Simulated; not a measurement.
`C[Si](F)(F)F` → F₂ + `C[Si]F` at 500 K and 1 bar (silylene formation by 1,1-elimination).

Program: an electronic-structure code. Geometries: PBE0-D4/def2-TZVP. ΔE: electronic, gas phase. CCSD(T)/CBS adds triple-zeta CCSD(T) − MP2 to the extrapolated MP2 energy (def2 sets, frozen cores). This one scheme is used for every species.

```
       species  CCSD(T)/CBS energy (Eh)  H − E (kJ/mol)  S (J/(mol·K))
`C[Si](F)(F)F`               -628.55041           161.6          369.7
            F₂               -199.39789            21.7          218.2
      `C[Si]F`               -428.74649           127.8          324.5
```

H − E and S are ideal-gas, rigid-rotor, harmonic terms from PBE0-D4/def2-TZVP. 1 Eh = 2625.50 kJ/mol, R = 8.31446 J/(mol·K).

Task: By hand: ΔE, ΔH, ΔS and ΔG.

Result: ΔE = (-199.39789) + (-428.74649) − (-628.55041) = 0.40603 Eh = 1066.0 kJ/mol. Δ(H − E) = 21.7 + 127.8 − 161.6 = -12.1, so ΔH = 1053.9 kJ/mol. ΔS = 218.2 + 324.5 − 369.7 = 173.0 J/(mol·K). ΔG = 1053.9 − 500 × (173.0)/1000 = 967.4 kJ/mol.

Task: By hand: the equilibrium constant, and the temperature at which ΔG would vanish if ΔH and ΔS stayed fixed.

Result: log₁₀ K = −ΔG/(RT ln 10) = -101.1. ΔG = 0 at ΔH/ΔS = 6092 K, far beyond where these terms or the molecules hold.

The number of gas molecules changes by +1, which sets the sign of ΔS. A doubt of 5 kJ/mol in ΔE shifts log₁₀ K by 0.5 here. These are equilibria of isolated gas molecules and say nothing of rates. Largest T1 diagnostic: 0.014 (customary marks: 0.02 for closed shells, 0.045 for open ones).

Wall times of runs on species here (2 to 8 atoms): PBE0-D4/def2-TZVP relaxation (3 runs), 1.4 to 15 s each; PBE0-D4/def2-TZVP vibrational analysis (3 runs), 1.4 to 71 s each. They ran on 2 to 4 threads of Arm Neoverse N1 (where recorded). Some hosts were shared with other jobs. The program was a development build.
